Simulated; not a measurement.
Am30+, 65 electrons, occupied as [Kr] 4d10 4f14 5s2 5p3 (the NIST ground configuration). Calculated with a radial shooting solver on a logarithmic mesh with Libxc functionals: scalar-relativistic Kohn-Sham, PBE, spin-unpolarised, spherical densities, finite nucleus; Fermi nuclear charge, rms radius 5.9048 fm. Some entries of the table are withheld. Estimate them.

orbital  occ.  eigenvalue (hartree)  <r^2> (bohr^2)  <1/r> (bohr^-1)
1s          2             -4640.525       0.0002390            130.0
2s          2             -904.3270        0.003552              (1)
2p          6             -748.8759        0.003229            25.18
3s          2             -253.7140         0.02271            11.29
3p          6             -210.8326             (2)            9.755
3d         10             -175.4414         0.02053            9.017
4s          2             -87.92573          0.1028              (3)
4p          6             -73.79425          0.1201            4.353
4d         10             -60.23572          0.1286            3.950
4f         14             -46.19590          0.1210            3.635
5s          2             -40.68525          0.3797            2.449
5p          3             -35.57540          0.4503            2.187

Answer. 
(1) 2s <1/r> (bohr^-1): 30.67
(2) 3p <r^2> (bohr^2): 0.02462
(3) 4s <1/r> (bohr^-1): 4.971

Time and hardware: the run behind this took 0.12 s (wall time) on one thread (processor not recorded).
